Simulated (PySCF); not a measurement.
# How methods differ on the excitation energy of At²⁺

At²⁺ [Xe] 4f14 5d10 6s2 6p3 (4S) → At²⁺ [Xe] 4f14 5d10 6s2 6p2 6d1 (high-spin determinant), as a difference of total energies. All numbers are calculated (PySCF 2.14, a scalar-relativistic core potential, in aug-cc-pwCVTZ-PP with ECP60MDF). Correlated levels: valence: 5s2 5p6 5d10 frozen. The calculations carry no spin-orbit coupling.

```tsv
method	excitation energy (eV)
UHF	14.287
MP2 (valence)	14.109
SCS-MP2 (valence)	14.123
CCSD (valence)	14.142
CCSD(T) (valence)	13.519
```

**Question.** How much does correlation contribute at CCSD(T) (valence)?

**Answer.** 13.519 − (14.287) = -0.768 eV, measured against UHF.

Spin-orbit coupling is strong in these open shells (close to jj coupling). The scalar numbers leave it out and a first-order estimate fails, so it can dominate the gap to the real levels.

The promoted electron is Rydberg-like, and one or two diffuse shells describe it only roughly, which tends to raise the upper state.

The coupled-cluster amplitudes are large for the upper state (T1 above 0.03 or a double amplitude above 0.15), so a single reference is strained.

One determinant can mix LS terms or lose the atom's symmetry, so its energy needn't be that of a pure term.
